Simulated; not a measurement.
Values are calculated unless marked as measured or tabulated.
Q: Neutral plutonium: order these configurations by energy. Level of theory: scalar-relativistic Kohn-Sham, BLYP, spin-polarised, spherical densities, finite nucleus; Fermi nuclear charge, rms radius of each element as measured or else 0.836 A^(1/3) + 0.57 fm (a radial shooting solver on a logarithmic mesh with Libxc functionals). Open shells are filled with parallel spins first. [Rn] 5f5 6d1 7s2; [Rn] 5f5 7s2 7p1; [Rn] 5f6 6d1 7s1; [Rn] 5f6 7s1 7p1; [Rn] 5f6 7s2.

A: From the lowest, in eV above it: [Rn] 5f6 7s2 0.000; [Rn] 5f6 6d1 7s1 1.855; [Rn] 5f5 6d1 7s2 2.389; [Rn] 5f6 7s1 7p1 2.466; [Rn] 5f5 7s2 7p1 4.107.

Cost: 5 timed runs behind this took 0.35 to 3.8 s of wall time each (median 0.39 s), on one thread (processor not recorded).
